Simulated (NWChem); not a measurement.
|  | SMILES | formula | geometry optimised at |
|---|---|---|---|
| A | FCBr | CH2BrF | PBE0/def2-SVP |
| B | O[Te]F | HTeOF | PBE0/def2-SVP |
| C | Br[Te]Br | TeBr2 | PBE0/def2-SVP |
| D | O[Se]F | HSeOF | PBE0/def2-SVP |

**Question.** Rank by vertical ionisation energy (ΔSCF), lowest first, as NWChem gives it at PBE/def2-SVP; def2 core potentials past Kr. Flexible species stand in one conformer each, which need not be the lowest.

**Answer.** C (8.27 eV), B (8.57 eV), D (9.11 eV), A (10.55 eV)
